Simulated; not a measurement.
The numbers below are computed, except where a source is named.
Problem. The mean radii <r> (bohr) of the occupied orbitals of an atom or ion are listed with their occupations. Level of theory: non-relativistic Kohn-Sham, revTPSS, spin-polarised, spherical densities, point nucleus; meta-GGA in the generalised Kohn-Sham scheme (a radial shooting solver on a logarithmic mesh with Libxc functionals).

| orbital | occ. | <r> |
|---|---|---|
| 1s down | 1 | 0.01643 |
| 1s up | 1 | 0.01643 |
| 2s up | 1 | 0.06879 |
| 2s down | 1 | 0.06878 |
| 2p up | 3 | 0.05802 |
| 2p down | 3 | 0.05802 |
| 3s up | 1 | 0.1713 |
| 3s down | 1 | 0.1713 |
| 3p up | 3 | 0.1625 |
| 3p down | 3 | 0.1625 |
| 3d up | 5 | 0.1408 |
| 3d down | 5 | 0.1408 |
| 4s up | 1 | 0.3655 |
| 4s down | 1 | 0.3655 |
| 4p up | 3 | 0.3651 |
| 4p down | 3 | 0.3651 |
| 4d up | 5 | 0.3615 |
| 4d down | 5 | 0.3615 |
| 4f up | 7 | 0.3487 |
| 4f down | 7 | 0.3487 |
| 5s up | 1 | 0.7573 |
| 5s down | 1 | 0.7561 |
| 5p up | 3 | 0.7902 |
| 5p down | 3 | 0.7886 |
| 5d up | 5 | 0.8803 |
| 5d down | 5 | 0.8780 |
| 6s up | 1 | 1.689 |
| 6s down | 1 | 1.701 |
| 6p up | 3 | 1.893 |
| 6p down | 3 | 1.911 |
| 5f up | 3 | 1.300 |
| 6d up | 1 | 2.896 |
| 7s up | 1 | 4.668 |
| 7s down | 1 | 4.858 |

Name the element and its charge. Open shells, if any, are filled with parallel spins first.

Solution. Z = 92, uranium, charge 0: U in [Rn] 5f3 6d1 7s2. The 1s radius gives Z: for a bare nucleus <r> = 1.5/Z, 0.0163 bohr for Z = 92, and screening makes it slightly larger (0.01643 here). The occupations add up to 92, and the charge is Z minus that.

Cost: the run behind this took 0.3 s of wall time on one thread (processor not recorded).
